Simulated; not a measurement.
All-electron atom: Tl in [Hg] 6p1 (the NIST ground configuration).

Calculated with a radial shooting solver on a logarithmic mesh with Libxc functionals: scalar-relativistic Kohn-Sham, BLYP, spin-unpolarised, spherical densities, finite nucleus; Fermi nuclear charge, rms radius 5.4759 fm.

Energy parts (eV):
| part | energy |
|---|---|
| total | -550805.77 |
| kinetic | 620009.32 |
| electron-nucleus | -1373283.28 |
| Hartree | 212788.32 |
| exchange-correlation | -10320.14 |

Orbitals (lengths in bohr, moments of r in powers of bohr):
1s: occ. 2; eigenvalue (eV) -85588.62; <r> 0.01632; <1/r> 99.39; <r^4> 3.758e-07
2s: occ. 2; eigenvalue (eV) -15240.29; <r> 0.06876; <1/r> 23.33; <r^4> 0.00005451
2p: occ. 6; eigenvalue (eV) -13113.61; <r> 0.06234; <1/r> 20.60; <r^4> 0.00004487
3s: occ. 2; eigenvalue (eV) -3637.493; <r> 0.1776; <1/r> 8.649; <r^4> 0.001960
3p: occ. 6; eigenvalue (eV) -3025.081; <r> 0.1793; <1/r> 7.850; <r^4> 0.002175
3d: occ. 10; eigenvalue (eV) -2389.078; <r> 0.1624; <1/r> 7.374; <r^4> 0.001671
4s: occ. 2; eigenvalue (eV) -811.4185; <r> 0.3917; <1/r> 3.720; <r^4> 0.04319
4p: occ. 6; eigenvalue (eV) -610.5828; <r> 0.4176; <1/r> 3.349; <r^4> 0.05794
4d: occ. 10; eigenvalue (eV) -374.7827; <r> 0.4398; <1/r> 3.008; <r^4> 0.07867
4f: occ. 14; eigenvalue (eV) -113.8397; <r> 0.4677; <1/r> 2.605; <r^4> 0.1374
5s: occ. 2; eigenvalue (eV) -130.7850; <r> 0.8767; <1/r> 1.552; <r^4> 1.073
5p: occ. 6; eigenvalue (eV) -75.9159; <r> 1.007; <1/r> 1.323; <r^4> 1.973
5d: occ. 10; eigenvalue (eV) -15.2855; <r> 1.392; <1/r> 0.9478; <r^4> 9.641
6s: occ. 2; eigenvalue (eV) -9.4733; <r> 2.485; <1/r> 0.5139; <r^4> 81.31
6p: occ. 1; eigenvalue (eV) -2.3501; <r> 3.865; <1/r> 0.3304; <r^4> 599.7

The highest occupied level is 6p at -2.350 eV. For comparison, the ionisation energy in NIST's Atomic Spectra Database is 6.108 eV (measured). In exact Kohn-Sham theory the highest level is minus the ionisation energy, but local and semilocal functionals leave it too shallow, through self-interaction and a potential that decays too fast; potentials with the right tail come closer. Summed over all electrons, <r^2> = 71.41 bohr^2, which gives a Langevin (diamagnetic) susceptibility term of -56.6 x 10^-6 cm^3/mol. The electron density at the nucleus is 2.721e+06 e/bohr^3 (large components only).

Beside tabulated values, note that spin-unpolarised runs miss the spin-polarisation part of the exchange energy of open shells, and scalar-relativistic runs lack spin-orbit coupling.

The calculation behind this took 0.16 s (wall time) on one thread of AMD EPYC 7R43. The host was shared with other jobs.
